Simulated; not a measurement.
Consider the redistribution: `[CH3][Y]([NH2])[F]` + `COBCl` → `C[O][Y]([CH3])[F]` + `NBCl`.

Program: an electronic-structure code. Geometries: PBE0-D4/def2-TZVP. ΔE: electronic, gas phase. CBS: MP2 limit from def2 TZ/QZ plus the TZ coupled-cluster correction, frozen cores. Elements past krypton have def2 core potentials. For Y outer-core shells are correlated without core-valence functions, which leaves a few kJ/mol of doubt a bond. One conformer a species, not always the lowest.

`[CH3][Y]([NH2])[F]`:

Z-matrix (Å, degrees):
```
C
Y 1 2.370
H 1 1.099 2 113.0
H 1 1.099 2 112.8 3 119.2
H 1 1.099 2 112.9 3 -120.5
N 2 2.135 1 117.6 3 122.9
F 2 2.006 1 120.8 3 -57.3
H 2 2.846 1 100.7 3 122.8
H 6 1.013 2 128.4 1 179.9
```

`COBCl`:

Cartesian coordinates in Å:
```
C 0.530 -0.959 0.265
O 0.283 0.420 0.468
B -0.588 1.096 -0.283
Cl -0.823 2.803 0.048
H 0.289 -1.496 1.184
H -0.070 -1.356 -0.557
H 1.589 -1.094 0.043
H -1.210 0.585 -1.168
```

`C[O][Y]([CH3])[F]`:

Cartesian coordinates in Å:
```
C -0.118 2.279 0.979
O -0.316 1.177 0.159
Y -0.796 -0.467 -0.885
C 0.813 -2.196 -0.735
F -2.700 -1.066 -1.087
H -0.026 3.199 0.388
H 0.799 2.172 1.572
H -0.954 2.416 1.676
H 0.571 -3.077 -1.344
H 0.902 -2.558 0.299
H 1.824 -1.879 -1.023
```

`NBCl`:

Z-matrix (Å, degrees):
```
N
B 1 1.383
H 1 1.006 2 123.2
H 1 1.005 2 122.2 3 -180.0
Cl 2 1.768 1 119.7 3 -0.0
H 2 1.191 1 121.5 3 180.0
```

```json
{"species": "`[CH3][Y]([NH2])[F]`", "HF/def2-TZVPP energy (Eh)": "-232.75805"}
{"species": "`COBCl`", "HF/def2-TZVPP energy (Eh)": "-599.39528"}
{"species": "`C[O][Y]([CH3])[F]`", "HF/def2-TZVPP energy (Eh)": "-291.66190"}
{"species": "`NBCl`", "HF/def2-TZVPP energy (Eh)": "-540.51725"}
```

**Question.** Work out ΔE.

**Answer.** ΔE = (-291.66190) + (-540.51725) − (-232.75805) − (-599.39528) = -0.02582 Eh = -67.8 kJ/mol. CCSD(T)/CBS gives -70.1 kJ/mol.

Largest T1 diagnostic among the species: 0.014.

At CCSD(T), def2-SVP lies −11.4 kJ/mol from the extrapolated value and def2-TZVPP +1.2 kJ/mol. Leaving LDA and LC-ωPBE aside and taking each functional with its dispersion term where it has one, the values, not all of them listed here, spread over 3.6 kJ/mol, from CAM-B3LYP-D4 to ωB97M-V. LDA lies −3.8 kJ/mol from PBE without D4.

Wall-clock times of runs on species here (6 to 11 atoms): LC-wPBE/def2-TZVPP single point (2 runs), 1.8 to 2.3 s each on 4 threads; CAM-B3LYP-D4/def2-TZVPP single point (4 runs), 2.2 to 3.8 s each on 2 to 4 threads; CCSD(T)/def2-SVP single point (4 runs), 2.2 to 5.5 s each on 2 to 4 threads; B97M-V/def2-TZVPP single point (4 runs), 4.4 to 8.5 s each on 2 to 4 threads; PBE0-D4/def2-TZVP relaxation (4 runs), 18 to 45 s each on 2 to 4 threads; PBE0-D4/def2-TZVP vibrational analysis (4 runs), 75 to 84 s each on 2 to 4 threads. The processor was Arm Neoverse V1 (where recorded). Some hosts were shared, so the times are rough. The program was a development build.
